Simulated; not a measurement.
A set of 12 reactions (substitution), with CCSD(T)/CBS values in kJ/mol:

```json
{"reaction": "`O=C([SiH3])S[SiH3]` + `O[SiH2]F` → `O=C([SiH3])O[SiH2]F` + `[SiH3]S`", "ΔE": "-3.8"}
{"reaction": "`C#C[CH](F)[SnH3]` + `C[SeH]` → `C#C[Se]C` + `F[CH2][SnH3]`", "ΔE": "11.4"}
{"reaction": "`C[S][GeH2][SiH3]` + `C=C(O)O` → `C=C(O)OC` + `[SiH3][GeH2][SH]`", "ΔE": "28.6"}
{"reaction": "`C[O][Ga]([OH])[Cl]` + `C[O][SnH]([OH])[Cl]` → `C[O][SnH]([Cl])[O]C` + `[OH][Ga]([OH])[Cl]`", "ΔE": "-3.9"}
{"reaction": "`C=NB(C)F` + `O[SiH](F)[NH][GeH3]` → `C[N]([GeH3])[SiH](O)F` + `C=NBF`", "ΔE": "87.9"}
{"reaction": "`C/C(Cl)=C/CO` + `[OH][Ge]([OH])([Cl])[Cl]` → `C[O][Ge]([OH])([Cl])[Cl]` + `OC/C=C/Cl`", "ΔE": "72.4"}
{"reaction": "`[SnH3][CH2]C1=CC1` + `O[SiH3]` → `[SiH3]OC1=CC1` + `[CH3][SnH3]`", "ΔE": "52.8"}
{"reaction": "`CCOCF` + HCl → `CCCl` + `OCF`", "ΔE": "-12.7"}
{"reaction": "`C=CCCCCCCCC` + `BNCO` → `BNCOC=C` + `CCCCCCCC`", "ΔE": "11.3"}
{"reaction": "`O=CF` + `CNC=N` → `CN(C=N)C=O` + H–F", "ΔE": "-46.5"}
{"reaction": "`N=C(CN)CF` + `N=C[SiH3]` → `NC/N=C/[SiH3]` + `N=CCF`", "ΔE": "28.2"}
{"reaction": "`F[CH2][GaH][SH]` + `CC=N` → `C/C=N/CF` + `[SH][GaH2]`", "ΔE": "12.1"}
```

Program: an electronic-structure code. Geometries: PBE0-D4/def2-TZVP. ΔE: electronic, gas phase. CCSD(T)/CBS is the MP2 limit (def2-TZVPP, def2-QZVPP) plus CCSD(T) − MP2 in def2-TZVPP, frozen cores. This one scheme is used for every species. Double bonds are as drawn, so ΔE can hold a change between cis and trans. Functionals use def2-TZVPP. B3LYP here is the variant with VWN-RPA as its local correlation; programs differ in this. Elements past krypton have def2 core potentials. For Ga, Ge, Se, Sn outer-core shells are correlated without core-valence functions, which leaves a few kJ/mol of doubt a bond. Scalar relativity is left out up to krypton. Each species was taken in one conformer, which may not be the lowest.

(1) Give the mean, mean absolute and largest difference (level minus CCSD(T)/CBS, kJ/mol) for: PBE-D4, PBE0-D4, B3LYP-D4, ωB97M-V, B2PLYP, PBE, PBE0, B3LYP, HF/def2-TZVPP, MP2/def2-TZVPP, SCS-MP2/def2-TZVPP, CCSD(T)/def2-TZVPP, HF/def2-QZVPP, HF/CBS(def2). (Best estimate.)

The largest T1 diagnostic in the set is 0.017, for `O=C([SiH3])S[SiH3]` (customary mark 0.02).

CCSD(T)/CBS is a level of theory with its own doubt, and the functionals carry their triple-zeta basis error, so these figures describe this set and don't rank the functionals.

Answers

(1) The program gave:
| level | mean | mean absolute | largest |
| --- | --- | --- | --- |
| PBE-D4 | -0.9 | 4.6 | -9.9 |
| PBE0-D4 | -1.0 | 3.0 | -7.0 |
| B3LYP-D4 | -2.0 | 4.7 | 10.3 |
| ωB97M-V | -0.6 | 4.3 | 13.1 |
| B2PLYP | -2.3 | 4.8 | -13.5 |
| PBE | -1.8 | 5.7 | -17.7 |
| PBE0 | -1.8 | 4.9 | -14.8 |
| B3LYP | -3.4 | 7.6 | -21.4 |
| HF/def2-TZVPP | -6.4 | 12.8 | -29.3 |
| MP2/def2-TZVPP | 0.2 | 2.4 | 5.1 |
| SCS-MP2/def2-TZVPP | -1.8 | 2.8 | -5.9 |
| CCSD(T)/def2-TZVPP | -1.3 | 2.8 | -4.6 |
| HF/def2-QZVPP | -6.7 | 13.0 | -29.4 |
| HF/CBS(def2) | -6.7 | 13.1 | -29.5 |

Wall times of runs on species here (2 to 30 atoms): CCSD(T)/def2-QZVPP single point (3 runs), 0.75 to 12 s each on 2 to 4 threads; PBE0-D4/def2-TZVPP single point (48 runs), 0.15 to 12 s each on 2 to 6 threads, plus one NVIDIA H100 GPU for 7 of the runs; B97M-V/def2-TZVPP single point (28 runs), 0.45 to 13 s each on 2 to 6 threads, plus one NVIDIA H100 GPU for one of the runs; wB97M-V/def2-TZVPP single point (48 runs), 0.55 to 21 s each on 2 to 6 threads, plus one NVIDIA H100 GPU for 7 of the runs; PBE0-D4/def2-TZVP relaxation (48 runs), 0.65 to 95 s each on 2 to 6 threads, plus one NVIDIA H100 GPU for 10 of the runs; PBE0-D4/def2-TZVP vibrational analysis (27 runs), 1.2 s to 3.2 min each on 2 to 4 threads, plus one NVIDIA H100 GPU for one of the runs. They ran on various AMD EPYC, Arm Neoverse and Intel Xeon processors (where recorded). Some hosts and some GPUs were shared, and the program was a development build.
